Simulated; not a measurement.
Reactions of C$_{4}$H$_{8}$O$_{2}$, SMILES `CCCC(=O)O`.

Calculated with an electronic-structure code (gas phase, PBE0-D4/def2-TZVP geometries, no zero-point term in ΔE). CCSD(T)/CBS is the MP2 limit (def2-TZVPP, def2-QZVPP) plus CCSD(T) − MP2 in def2-TZVPP, frozen cores. This one scheme is used for every species. Functionals use def2-TZVPP. B3LYP here is the variant with VWN-RPA as its local correlation; programs differ in this. def2 core potentials past Kr. For Ge, Te outer-core shells are correlated without core-valence functions, which leaves a few kJ/mol of doubt a bond. Scalar relativity is left out up to krypton. One conformer a species, not always the lowest.

| reaction | HF/CBS(def2) (eV) | B3LYP-D4 (eV) | B2PLYP (eV) | r2SCAN-D4 (eV) | CCSD(T)/CBS(def2) (eV) |
| --- | --- | --- | --- | --- | --- |
| `CCCC(=O)O` + CH₃OH → `COC(=O)O` + `CCC` | -0.44 | -0.32 | -0.34 | -0.38 | -0.24 |
| `CCCC(=O)O` + `C[NH][Al]([Cl])[Cl]` → `CC[N](C)[Al]([Cl])[Cl]` + `CC(=O)O` | 0.29 | 0.18 | 0.22 | 0.20 | 0.23 |
| `CCCC(=O)O` + `CCC` → `CC(C)CC(=O)O` + `CC` | 0.00 | -0.05 | -0.04 | -0.06 | -0.07 |
| `CCCC(=O)O` + GeH₄ → `O=C(O)[CH2][GeH3]` + `CC` | -0.27 | -0.31 | -0.33 | -0.31 | -0.31 |
| `CCCC(=O)O` + `C[SiH3]` → `C[SiH2]C(=O)O` + `CCC` | 0.06 | -0.06 | -0.06 | -0.04 | -0.03 |
| `CCCC(=O)O` + `C=CC=C` → `C=C/C=C/C` + `CCC(=O)O` | -0.17 | -0.17 | -0.18 | -0.20 | -0.13 |
| `CCCC(=O)O` + `C=C1C=C1` → `C=C1C=C1C` + `CCC(=O)O` | -0.37 | -0.37 | -0.36 | -0.38 | -0.30 |
| `CCCC(=O)O` + H₂Te → `CCC[TeH]` + `O=CO` | 0.36 | 0.25 | 0.24 | 0.31 | 0.21 |
| `CCCC(=O)O` + H₂ → `CCC` + `O=CO` | -0.53 | -0.36 | -0.41 | -0.30 | -0.31 |
| `CCCC(=O)O` + `[F][GeH]` → `C[CH2][Ge][F]` + `CC(=O)O` | -0.32 | -0.42 | -0.44 | -0.45 | -0.44 |

Largest T1 diagnostic: 0.016, for `O=CO`.

Wall times of runs on species here (2 to 17 atoms): PBE0-D4/def2-TZVPP single point (24 runs), 0.05 to 8.5 s each on 2 to 4 threads, plus one NVIDIA H100 GPU for 3 of the runs; PBE0-D4/def2-TZVP vibrational analysis (19 runs), 0.15 s to 3.7 min each on 2 to 4 threads. They ran on various AMD EPYC and Arm Neoverse processors (where recorded). Some hosts and some GPUs were shared, and the program was a development build.
